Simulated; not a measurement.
Reactions of BClFH₃OSi (`O[SiH2]B(F)Cl`).

Gas-phase electronic energies from the program, PBE0-D4/def2-TZVP geometries. CCSD(T)/CBS is the MP2 limit (def2-TZVPP, def2-QZVPP) plus CCSD(T) − MP2 in def2-TZVPP, frozen cores. This one scheme is used for every species. For Br outer-core shells are correlated without core-valence functions, which leaves a few kJ/mol of doubt a bond. Scalar relativity is left out up to krypton. Each species was taken in one conformer, which may not be the lowest.

```
                                                                                                                     reaction  CCSD/CBS(def2) (eV)  HF/CBS(def2) (eV)  CCSD(T)/CBS(def2) (eV)
                                                                  `O[SiH2]B(F)Cl` + `OC1=CCO1` → `O[SiH2]B(O)F` + `ClC1=CCO1`                -0.35              -0.24                   -0.37
`O[SiH2]B(F)Cl` + `C[B-]1(Cl)OC(C(F)(F)F)=CC(C(F)(F)F)=[O+]1` → `F[B-]1(Cl)OC(C(F)(F)F)=CC(C(F)(F)F)=[O+]1` + `CB(Cl)[SiH2]O`                 0.08               0.00                    0.10
                                                                    `O[SiH2]B(F)Cl` + `BrB1CC1` → `O[SiH2]B(F)Br` + `ClB1CC1`                 0.04               0.05                    0.03
                                                                      `O[SiH2]B(F)Cl` + `CC(C)N` → `CC(C)NB(F)Cl` + `O[SiH3]`                -1.57              -1.67                   -1.55
                                                                               `O[SiH2]B(F)Cl` + HBr → `FB(Cl)Br` + `O[SiH3]`                -0.91              -0.97                   -0.91
                                                        `O[SiH2]B(F)Cl` + `C[SiH](Cl)CCl` → `FB(Cl)CCl` + `C[SiH](Cl)[SiH2]O`                -0.12              -0.13                   -0.12
                                                                            `O[SiH2]B(F)Cl` + `C=N` → `C=NB(F)Cl` + `O[SiH3]`                -0.95              -1.10                   -0.94
                                                                             `O[SiH2]B(F)Cl` + CH₃OH → `COB(F)Cl` + `O[SiH3]`                -1.67              -1.86                   -1.65
                                                                                `O[SiH2]B(F)Cl` + H₂S → `FB(S)Cl` + `O[SiH3]`                -0.88              -0.94                   -0.89
```

Largest T1 diagnostic: 0.015, for `F[B-]1(Cl)OC(C(F)(F)F)=CC(C(F)(F)F)=[O+]1`.

Wall times of runs on species here (2 to 20 atoms): PBE0-D4/def2-TZVPP single point (24 runs), 0.25 to 19 s each on 2 to 11 threads, plus one NVIDIA H100 GPU for 3 of the runs; MP2/def2-QZVPP single point (20 runs), 4.3 to 69 s each on 2 to 11 threads, plus one NVIDIA H100 GPU for 3 of the runs; PBE0-D4/def2-TZVP relaxation (24 runs), 0.6 s to 2.3 min each on 2 to 11 threads, plus one NVIDIA H100 GPU for 3 of the runs; PBE0-D4/def2-TZVP vibrational analysis (18 runs), 2.9 s to 7.9 min each on 2 to 4 threads. They ran on various AMD EPYC, Arm Neoverse and Intel Xeon processors (where recorded). Some hosts and some GPUs were shared, and the program was a development build.
